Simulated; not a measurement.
Reaction (redistribution): `FC(F)(F)COB(Cl)Cl` + `C=C[CH2][Al]([F])[F]` → `C=CCB(Cl)Cl` + `[F][Al]([F])[O]CC(F)(F)F`

Program: an electronic-structure code. Geometries: PBE0-D4/def2-TZVP. ΔE: electronic, gas phase. CBS: MP2 limit from def2 TZ/QZ plus the TZ coupled-cluster correction, frozen cores. Functionals use def2-TZVPP. HSE06 is defined as in plane-wave codes. One conformer a species, not always the lowest. Close contacts that the SMILES don't draw, and that count in the energies: F···Al 2.03 Å in `[F][Al]([F])[O]CC(F)(F)F`.

Q: Is it downhill or uphill in electronic energy at CCSD(T)/CBS, and by how much? (An estimate is asked.)

A: The calculation gave: Downhill: ΔE = -28.4 kJ/mol.

Q: What do these levels give: PBE0-D4, HSE06-D4, BHLYP-D4, ωB97X-V, PBE-QIDH, BLYP, r2SCANh, HSE06, LC-ωPBE, HF/def2-SVP, HF/def2-TZVPP, HF/CBS(def2)? (An estimate is asked.)

A: the program gave: PBE0-D4 -14.4, HSE06-D4 -13.8, BHLYP-D4 -25.8, ωB97X-V -21.8, PBE-QIDH -20.0, BLYP -17.0, r2SCANh -19.2, HSE06 -12.7, LC-ωPBE -17.4, HF/def2-SVP -24.4, HF/def2-TZVPP -29.6, HF/CBS(def2) -32.3 kJ/mol.

Largest T1 diagnostic among the species: 0.012.

From PBE to PBE0 (25 % exact exchange), in def2-TZVPP and without D4, ΔE moves by −3.6 kJ/mol. Leaving LDA and LC-ωPBE aside and taking each functional with its dispersion term where it has one, the values, not all of them listed here, spread over 14.8 kJ/mol, from BHLYP-D4 to PBE-D4. LDA lies +3.5 kJ/mol from PBE without D4. In def2-TZVPP, CCSD(T) changes the Hartree–Fock value by +3.3 kJ/mol (the triples alone add +1.4 kJ/mol) and MP2 changes it by +3.8 kJ/mol.

Wall times of runs on species here (11 atoms): PBE0-D4/def2-TZVPP single point (4 runs), 2.9 to 13 s each on 2 to 4 threads, plus one NVIDIA H100 GPU for 2 of the runs; PBE0-D4/def2-TZVP vibrational analysis (3 runs), 2.2 to 3.2 min each on 4 threads, plus one NVIDIA H100 GPU for one of the runs. They ran on AMD EPYC 7R13 or Arm Neoverse V2. The hosts and some GPUs were shared with other jobs. The program was a development build.
